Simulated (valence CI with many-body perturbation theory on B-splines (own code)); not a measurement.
Valence orbitals of Fr XVI

Level of theory: valence CI with perturbative core correlation (CI+MBPT): four valence electrons over a frozen Dirac-Fock core [Xe] 4f14, a basis of 9 s, 9 p, 10 d, 8 f, 5 g, 3 h, 1 i functions for each j, with the one-electron correlation potential Σ1, the two-electron term Σ2, the three-electron term Σ3, Breit, model QED; selected CI, second order for the rest (own B-spline code, finite nucleus).

No measured spectrum was set against this ion. As an estimate, terms of the open shell hold to 2 to 4 % of their energy, and close levels can change places. The list stops below the first excitations out of the core. Only levels of the ground parity were solved; by the run's estimate the other parity begins above the list, which can be wrong where configurations are misplaced.

These are the spectroscopic orbitals of the CI (the correlating ones are not listed), shaped by the core and the other valence electrons. h is the expectation value of the core's Dirac-Fock operator, without the valence repulsion; Σ1 is computed up to l = 3 at one energy for each symmetry, that of its lowest orbital but kept below the first core excitation, so for empty shells it is not the orbital's own correlation shift; Breit and QED include the response of the core.

```
Orbital  h (hartree)  Σ1 (cm⁻¹)  Breit (cm⁻¹)  QED (cm⁻¹)  ⟨r⟩ (bohr)
  6s1/2      -11.272     -12905          1263        1182       1.373
  7s1/2      -7.1052      -4615           629         580       2.188
  8s1/2      -4.9092      -2305           352         328       3.188
  6p1/2      -10.394     -11120          1909        56.5       1.451
  7p1/2      -6.6529      -4344           981        29.8       2.297
  8p1/2      -4.6441      -2249           560        17.5       3.332
  6p3/2      -9.8203      -8650           910         130       1.544
  7p3/2       -6.361      -3603           485        69.8       2.408
  8p3/2      -4.4737      -1917           325        41.3       3.464
  5d3/2       -14.67     -17139          1587        -338      0.9056
  6d3/2      -8.4382      -6262           634       -90.5       1.702
  7d3/2      -5.6224      -2987           338       -46.0       2.644
  5d5/2      -14.409     -16022           719        -201      0.9256
  6d5/2       -8.329      -6155           337       -45.0       1.726
  7d5/2      -5.5641      -2965           190       -22.2       2.674
  5f5/2      -10.591     -23468         -98.9        -191       1.128
  6f5/2      -6.6983      -6866           5.1       -75.3       2.032
  5f7/2      -10.543     -21227          -375        -156       1.136
  6f7/2      -6.6726      -6459          -122       -60.0       2.041
  5g7/2      -7.4802                     -149       -41.0       1.515
  5g9/2      -7.4823                     -177       -38.5       1.515
```

Among the shells of the start configuration 5d4, Σ1 is largest in size for 5d3/2, where it is 0.53 % of h.

Lowest root of each symmetry, sizes in configuration state functions:

```
J  Parity  Roots  Reference  Variational  Second order  Change by selected CI (cm⁻¹)  Change by second order (cm⁻¹)
0    even      6         27        13047        177223                         -9484                             -5
1    even      5         62        23422        417776                         -7925                            -10
2    even      9         93        27851        646466                         -8339                            -24
3    even      7         94        26165        829993                         -8913                            -42
4    even      8         88        26543        893096                         -9013                            -52
5    even      3         65        27355        712180                         -8302                            -39
6    even      3         44        27232        579525                         -8285                            -22
```

Cost: the run behind this took 3.1 min (wall time) on one thread of Intel Xeon Platinum 8488C (Sapphire Rapids). The host was shared with other jobs, which can slow a run.
